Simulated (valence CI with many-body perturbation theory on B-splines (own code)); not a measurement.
Values are calculated unless marked as measured or tabulated.
## Hyperfine factors and g values of Mc XIII

Level of theory: valence CI with perturbative core correlation (CI+MBPT): three valence electrons over a frozen Dirac-Fock core [Rn] 5f14, radial functions for each j: 9 s, 9 p, 10 d, 8 f, 5 g, 3 h, 1 i, with the one-electron correlation potential Σ1, the two-electron term Σ2, the three-electron term Σ3, Breit, model QED; selected CI, second order for the rest, scaled by the run's own slope (own B-spline code, finite nucleus).

No measured spectrum was set against this ion. As an estimate, terms of the open shell hold to 2 to 4 % of their energy, and close levels can change places. Core correlation moves these levels by up to 13000 cm⁻¹, and in measured spectra 5 to 20 % of such shifts remained as error; rates that hang on mixing are uncertain with them. The list stops below the first excitations out of the core. The start configuration was taken from a lighter ion of the sequence.

A/g_I is the dipole constant over the nuclear g factor μ/I (μ in nuclear magnetons, uniformly magnetised nucleus), B/Q the quadrupole constant per barn. Both hold the static response of the core; the bare values leave it out. Large factors of s and p1/2 electrons are usually good to 5 to 10 %; those of open d and f shells near neutrality can be off by tens of per cent, and small factors of p3/2, d and f electrons come from cancelling terms and can be off by a factor of two or in sign, in half-filled shells by more. B is blank for J = 1/2, where it vanishes, and for nearly pure S terms. Energies count from the lowest level.

Levels are named by their leading jj configuration (3d3/2^4 stands for four electrons in 3d with j = 3/2), which in mixed levels can hold well under half, so a name can repeat and another be missing. Letters in brackets count levels of one name in rising energy.

```csv
Level,E (eV),g,A/g_I (MHz),A/g_I bare,B/Q (MHz/b),B/Q bare
(6d3/2^3) J=3/2,0.000,0.702,6850,7010,-5820,-5280
(6d3/2^2 6d5/2) J=5/2 [a],5.847,1.057,1790,3900,-3260,-3170
(6d3/2^2 6d5/2) J=3/2,6.616,1.197,-1030,2800,-660,-585
(6d3/2^2 6d5/2) J=7/2,7.223,1.056,1510,4170,1920,1120
(6d3/2^2 6d5/2) J=1/2,7.281,1.819,-8660,-3290,,
(6d3/2^2 6d5/2) J=9/2,7.343,1.050,1560,4470,5640,4050
(6d3/2^2 6d5/2) J=5/2 [b],10.238,1.286,-2060,2340,9090,7330
(6d3/2 6d5/2^2) J=7/2 [a],12.970,1.113,1020,2990,-1040,-970
(6d3/2 6d5/2^2) J=9/2,13.598,1.142,365,3200,1400,681
(6d3/2 6d5/2^2) J=3/2 [a],14.136,1.138,-393,3230,-5540,-4710
(6d3/2 6d5/2^2) J=1/2,14.348,1.516,-3040,-751,,
(6d3/2 6d5/2^2) J=5/2 [a],14.810,1.264,-754,930,7000,6120
(6d3/2 6d5/2^2) J=11/2,14.917,1.090,1150,3700,11900,10300
(6d3/2 6d5/2^2) J=5/2 [b],15.774,1.107,1760,4950,-2220,-1950
(6d3/2 6d5/2^2) J=7/2 [b],15.972,1.099,786,3710,2680,2480
(6d3/2 6d5/2^2) J=3/2 [b],18.371,0.935,2880,5990,7070,6130
(6d5/2^3) J=9/2,20.648,1.160,538,2680,880,884
(6d5/2^3) J=3/2,22.310,1.090,962,2460,827,984
(6d5/2^3) J=5/2,23.769,1.169,492,2850,726,829
(6d3/2^2 7s) J=3/2,26.724,0.491,-102000,-92400,75.1,129
(6d3/2^2 7s) J=5/2,27.572,1.041,105000,99600,81.4,57.6
(6d3/2^2 7s) J=1/2,30.097,2.257,514000,479000,,
(6d3/2 6d5/2 7s) J=7/2 [a],33.517,1.223,71200,68100,2170,1350
(6d3/2 6d5/2 7s) J=5/2 [a],34.136,1.116,-15100,-11600,543,-160
(6d3/2 6d5/2 7s) J=3/2 [a],34.908,1.575,88900,83900,4590,3640
(6d3/2 6d5/2 7s) J=5/2 [b],35.436,1.184,54700,52700,-2000,-1940
(6d3/2 6d5/2 7s) J=9/2,35.456,1.203,61800,59700,12000,9950
(6d3/2 6d5/2 7s) J=3/2 [b],36.330,1.074,-18200,-14900,-4160,-3830
(6d3/2 6d5/2 7s) J=7/2 [b],36.369,0.958,-51800,-45200,11900,10400
(6d3/2 6d5/2 7s) J=1/2,37.003,1.152,-154000,-143000,,
(6d5/2^2 7s) J=9/2,41.252,1.241,62100,58800,7160,6190
(6d5/2^2 7s) J=5/2,42.441,1.342,109000,103000,-3760,-3110
(6d5/2^2 7s) J=7/2,42.741,1.088,-57700,-51200,5780,4790
(6d3/2^2 7p1/2) J=5/2,43.599,0.746,47300,45200,152,106
(6d5/2^2 7s) J=3/2,43.647,1.123,-105000,-93200,-3030,-2740
(6d3/2^2 7p1/2) J=3/2,45.068,0.776,-33700,-29300,370,421
```

Cost: a run of the calculation behind this took 2.5 min of wall time on one thread of Intel Xeon at 2.3 GHz. The host was shared, so the time is rough.
